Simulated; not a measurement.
Computed with an electronic-structure code on PBE0-D4/def2-TZVP structures; ΔE is electronic, products minus reactants. CCSD(T)/CBS adds triple-zeta CCSD(T) − MP2 to the extrapolated MP2 energy (def2 sets, frozen cores). This one scheme is used for every species. Functionals use def2-TZVPP. One conformer a species, not always the lowest.

Consider the formal hydrolysis of a C–C bond: `CCCCCCCCCCCC` + H₂O → `CCCCCCCCO` + `CCCC`.

```tsv
level	ΔE (kJ/mol)
BHLYP-D4	31.8
PBE-QIDH	34.3
```

Question: What does CCSD(T)/CBS give? (An estimate is asked.)

Answer: the program gave: +44.6 kJ/mol. The listed levels differ from it by -12.8, -10.3 kJ/mol.

Largest T1 diagnostic among the species: 0.009.

Leaving LDA and LC-ωPBE aside and taking each functional with its dispersion term where it has one, the values, not all of them listed here, spread over 14.9 kJ/mol, from B2PLYP to revPBE-D4. LDA lies +20.6 kJ/mol from PBE without D4. The D4 term adds +24.1 kJ/mol with B3LYP and +15.8 kJ/mol with PBE0; it sums over pairs of atoms, weighted by their polarisabilities, and B3LYP, whose exchange is more repulsive, gets the larger term. From PBE to PBE0 (25 % exact exchange), in def2-TZVPP and without D4, ΔE moves by +3.5 kJ/mol.

B3LYP here is the variant with VWN-RPA as its local correlation; programs differ in this.

CCSD(T)/CBS has its own doubt, a few kJ/mol and more with outer-core shells, so smaller differences from it don't rank the levels.

Wall times of runs on species here (3 to 38 atoms): revPBE-D4/def2-TZVPP single point (4 runs), 0.2 to 12 s each on 2 to 11 threads, plus one NVIDIA H100 GPU for 2 of the runs; PBE0-D4/def2-TZVP vibrational analysis (2 runs), 0.8 s to 3.1 min each on 2 threads. The processor was AMD EPYC 7R13 (where recorded). Some hosts and some GPUs were shared, and the program was a development build.
